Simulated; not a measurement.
Reactions of `[SiH]N([SiH3])[SiH3]`.

Computed with an electronic-structure code on PBE0-D4/def2-TZVP structures; ΔE is electronic, products minus reactants. CCSD(T)/CBS is the MP2 limit (def2-TZVPP, def2-QZVPP) plus CCSD(T) − MP2 in def2-TZVPP, frozen cores. Small cases extrapolate CCSD(T) itself. Functionals use def2-TZVPP. No spin–orbit coupling; open shells (•) take unrestricted orbitals. Spin–orbit coupling would lower the free atoms: a little for Si. One conformer a species, not always the lowest.

| reaction | ωB97M-V (kJ/mol) | B2PLYP (kJ/mol) | B97M-V (kJ/mol) | CCSD(T)/CBS(def2) (kJ/mol) |
| --- | --- | --- | --- | --- |
| `[SiH]N([SiH3])[SiH3]` → 7 H• + N• + 3 Si• | 3410 | 3343 | 3405 | 3400 |
| `[SiH]N([SiH3])[SiH3]` + CH₃OH → `CO[SiH]` + `[SiH3]N[SiH3]` | -27 | -33 | -33 | -23 |
| `[SiH]N([SiH3])[SiH3]` + H₂O → `O[SiH]` + `[SiH3]N[SiH3]` | -19 | -25 | -23 | -13 |
| `[SiH]N([SiH3])[SiH3]` + H–F → `F[SiH]` + `[SiH3]N[SiH3]` | -45 | -50 | -51 | -37 |
| `[SiH]N([SiH3])[SiH3]` + H₂S → `[SiH]S` + `[SiH3]N[SiH3]` | -8 | -13 | -16 | -7 |
| `[SiH]N([SiH3])[SiH3]` + dimethylamine → `CN(C)[SiH]` + `[SiH3]N[SiH3]` | -15 | -20 | -19 | -16 |
| `[SiH]N([SiH3])[SiH3]` → `[SiH3][N][SiH3]`• + `[SiH]`• | 474 | 451 | 447 | 477 |
| `[SiH]N([SiH3])[SiH3]` + `N=C=C(N)O` → `N[Si]N([SiH3])[SiH3]` + `N=C=CO` | -164 | -162 | -159 | -164 |
| `[SiH]N([SiH3])[SiH3]` + CH₃NH₂ → `C[SiH]` + `NN([SiH3])[SiH3]` | 215 | 218 | 212 | 222 |
| `[SiH]N([SiH3])[SiH3]` + CH₃SH → `CS[SiH]` + `[SiH3]N[SiH3]` | -14 | -19 | -24 | -15 |

Largest T1 diagnostic: 0.034, for `[SiH]`•, so its coupled-cluster energy is less sure.

Extrapolated directly: `[SiH]N([SiH3])[SiH3]` → 7 H• + N• + 3 Si•; `[SiH]N([SiH3])[SiH3]` + H₂O → `O[SiH]` + `[SiH3]N[SiH3]`; `[SiH]N([SiH3])[SiH3]` + H–F → `F[SiH]` + `[SiH3]N[SiH3]`; `[SiH]N([SiH3])[SiH3]` + H₂S → `[SiH]S` + `[SiH3]N[SiH3]`.

Wall-clock times of runs on species here (2 to 13 atoms): PBE0-D4/def2-TZVPP single point (22 runs), 0.15 to 8.5 s each on 2 to 4 threads; PBE0-D4/def2-TZVP vibrational analysis (22 runs), 0.8 s to 4.2 min each on 2 to 4 threads, plus one NVIDIA H100 GPU for one of the runs. They ran on various AMD EPYC, Arm Neoverse and Intel Xeon processors (where recorded). Some hosts and some GPUs were shared, so the times are rough. The program was a development build.
